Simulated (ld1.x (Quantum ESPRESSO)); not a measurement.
# Pseudopotential generation for Fr: TM, BLYP, scalar-relativistic.

Fr (Z = 87), norm-conserving Troullier–Martins (Kleinman–Bylander form), made with ld1.x (Quantum ESPRESSO) 7.5 (BLYP, scalar-relativistic). Core [Xe] 4f14 5d10, reference 6s2 6p6 6d0 7s0.5 7p0.5. Waves: 6s (bound): rc 1.75 bohr; 6p (bound): rc 3.70 bohr; 6d (bound, empty): rc 4.20 bohr. Local part: all-electron potential smoothed inside 1.85 bohr (lloc = -1). Core correction: Bessel-smoothed model core, default radius (core density twice the valence density).

Occupied shells without a wave of their own: 7p, 7s. They enter only through the test configuration that unscreens the potential, and ld1.x also counts them in the model core charge.

All-electron outer shells of the reference configuration (BLYP, scalar-relativistic, ld1.x):

| shell | level (eV) | outermost node (bohr) | outermost maximum (bohr) |
| --- | --- | --- | --- |
| 5p | -144.01 | 0.44 | 0.79 |
| 5d | -58.09 | 0.47 | 0.90 |
| 6s | -29.03 | 0.88 | 1.58 |
| 6p | -12.72 | 1.01 | 1.93 |
| 7s | -2.56 | 2.12 | 4.47 |
| 7p | -0.85 | 2.80 | 7.00 |
| 6d | -0.56 | 1.29 | 4.04 |

(1) Estimate the cutoffs (Ry, on a coarse ladder) from which the occupation-weighted sum of valence levels, in a spherical-Bessel basis at the reference potential, stays within 10 and 1 mRy of its value at 400 Ry.

(2) What does a ghost test show?

(3) Which valence shell sets the plane-wave cutoff?

## Answers

(1) 40 Ry and 70 Ry.

(2) Ghost state, extra bound levels that the all-electron valence spectrum of the same l lacks: s at -34.6 eV. A true bound ghost makes a file unfit for plane-wave use.

(3) 6s: its level needs 45 Ry to come within 1 mRy, against 21 Ry for 7s.

Its largest configuration-test error is -128 meV (6s2 6p6 6d0 7s0 7p0). 2 of 7 tests not solved or not reliable. Not counted: 6s1 6p6 6d0 7s1 7p0 (solver errors, printed error -428 eV); 6s2 6p5 6d0 7s1 7p0 (solver errors, printed error -309 eV).

ld1.x takes every shell without a wave as core, so the model core holds the 7p, 7s electrons as well and exchange and correlation see them twice. This cancels in the reference configuration, but the file is broken for other ones, and its errors say nothing about a proper core correction.

Time and hardware: the run behind this needed 2.5 s on one thread (processor not recorded).
